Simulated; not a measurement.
Lu2+, configuration [Kr] 4d10 4f14 5s1.5 5p6 6s1 5f0.5 (fractional occupations, a model configuration). Method: non-relativistic Kohn-Sham, RPBE, spin-polarised, spherical densities, point nucleus; open shells are filled with parallel spins first (spin-orbit coupling, left out, can overturn this in heavy ions); relativity is left out, which matters for an element this heavy; computed with a radial shooting solver on a logarithmic mesh with Libxc functionals.

Radial electron density D(r) = 4 pi r^2 rho(r):

r (bohr),D(r) (e/bohr),spin D(r)
0.001138,3.544,0.000910
0.001347,4.815,0.00123
0.00158,6.415,0.00164
0.001855,8.497,0.00217
0.002176,11.18,0.00285
0.002554,14.59,0.00371
0.002997,18.87,0.00478
0.003517,24.14,0.00609
0.004161,30.84,0.00771
0.004883,38.35,0.00948
0.00573,46.87,0.0114
0.006724,56.12,0.0133
0.007891,65.65,0.0150
0.00926,74.74,0.0162
0.01087,82.54,0.0166
0.01285,88.32,0.0155
0.01508,90.81,0.0130
0.0177,90.22,0.00908
0.02077,87.32,0.00450
0.02438,83.90,0.000742
0.02861,82.52,-0.0000399
0.03357,85.60,0.00430
0.03971,94.72,0.0152
0.0466,107.3,0.0294
0.05469,119.2,0.0410
0.06418,125.0,0.0424
0.07531,121.6,0.0292
0.08838,111.4,0.00819
0.1037,101.8,-0.00272
0.1227,100.4,0.0158
0.144,107.5,0.0566
0.169,113.6,0.0839
0.1983,107.5,0.0607
0.2327,87.94,0.00132
0.2731,66.62,-0.0225
0.3204,57.30,0.0405
0.3791,62.01,0.138
0.4448,68.09,0.138
0.522,64.24,0.0322
0.6126,50.31,-0.0299
0.7189,34.20,0.102
0.8436,22.50,0.391
0.99,16.15,0.634
1.171,12.38,0.654
1.374,9.193,0.478
1.613,5.952,0.300
1.893,3.291,0.268
2.221,1.665,0.365
2.606,0.9231,0.477
3.058,0.6253,0.507
3.618,0.4390,0.418
4.246,0.2864,0.284
4.982,0.1752,0.175
5.847,0.1076,0.108
6.861,0.06488,0.0649
8.052,0.03514,0.0351
9.449,0.01559,0.0156
11.18,0.004576,0.00458
13.12,0.0009066,0.000907
15.39,0.0001100,0.000110

D(r) has 4 maxima, at r = 0.0158, 0.0657, 0.172, 0.459 bohr, and minima at 0.0282, 0.115, 0.326 bohr, inside which lie 1.96, 11.42, 30.07 electrons.

Cost: the calculation behind this needed 0.26 s of wall time on one thread (processor not recorded).
